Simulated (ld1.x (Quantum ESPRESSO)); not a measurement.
## LDA (PZ) ultrasoft dataset for thallium, scalar-relativistic all-electron reference.

Tl (Z = 81), ultrasoft, made with ld1.x (Quantum ESPRESSO) 7.5 (LDA (PZ), scalar-relativistic). Core [Xe] 4f14, reference 5d10 6s2 6p1. Waves: 6s (bound): rcut 2.30, rcutus 2.50 bohr; 6s channel at -0.05 Ry: rcut 2.30, rcutus 2.50 bohr; 6p (bound): rcut 2.15, rcutus 2.60 bohr; 6p channel at 1.25 Ry: rcut 2.15, rcutus 2.60 bohr; 5d (bound): rcut 1.90, rcutus 2.25 bohr; 5d channel at -0.6 Ry: rcut 1.90, rcutus 2.25 bohr. Local part: all-electron potential smoothed inside 1.80 bohr (lloc = -1). Core correction: a·sin(br)/r model core inside 2.10 bohr. Augmentation charge: PSQ, radius 2.15 bohr.

All-electron outer shells of the reference configuration (LDA (PZ), scalar-relativistic, ld1.x):

```json
{"shell": "4f", "level (eV)": "-114.41", "outermost node (bohr)": "–", "outermost maximum (bohr)": "0.36"}
{"shell": "5p", "level (eV)": "-76.26", "outermost node (bohr)": "0.50", "outermost maximum (bohr)": "0.90"}
{"shell": "5d", "level (eV)": "-15.62", "outermost node (bohr)": "0.53", "outermost maximum (bohr)": "1.11"}
{"shell": "6s", "level (eV)": "-9.83", "outermost node (bohr)": "1.04", "outermost maximum (bohr)": "2.08"}
{"shell": "6p", "level (eV)": "-2.58", "outermost node (bohr)": "1.23", "outermost maximum (bohr)": "2.91"}
```

Task: Does the generator finish with these settings?

Result: Yes, a potential is produced and its reference levels are reproduced.

Task: Estimate the cutoffs (Ry, on a coarse ladder) from which the occupation-weighted sum of valence levels, in a spherical-Bessel basis at the reference potential, stays within 10 and 1 mRy of its value at 400 Ry.

Result: 21 Ry and 40 Ry.

Task: What does a ghost test show?

Result: Ghost state, extra bound levels that the all-electron valence spectrum of the same l lacks: s at -42.3 eV. A true bound ghost makes a file unfit for plane-wave use.

Task: Is the overlap operator S = 1 + Σ q|β⟩⟨β| positive definite (Bessel basis up to 400 Ry)?

Result: Yes: its lowest eigenvalue is 0.24 (s channel).

Task: Which valence shell sets the plane-wave cutoff?

Result: 5d: its level needs 21 Ry to come within 1 mRy, against 6 Ry for 6s.

Task: Tests: 5d10 6s2 6p0; 5d10 6s1 6p0; 5d10 6s0 6p0; 5d10 6s1 6p1; 5d9 6s0 6p0; 5d10 6s2 6p1.3; 5d9 6s2 6p2. Which has the largest error in its energy relative to the reference configuration, and how large is it?

Result: 5d9 6s0 6p0, with -424 meV (all-electron minus pseudo) on +109.27 eV.

The run behind this needed 2 s of wall time on one thread (processor not recorded).
